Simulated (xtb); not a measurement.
xtb input:

```bash
xtb mol.xyz --gfn 1 --sp --chrg 1 --uhf 0
```
mol.xyz:
```
5

F      2.27473807    -0.27201736    -0.01841880
B      1.06402718    -0.12723833    -0.00861554
B     -0.68855888     0.08233914     0.00557533
F     -1.10369992     1.29599113     0.10199446
F     -1.37963165    -0.99902978    -0.08188666
```

### Question
What final total energy does it print?

### Answer
-17.79067 Eh (GFN1-xTB).
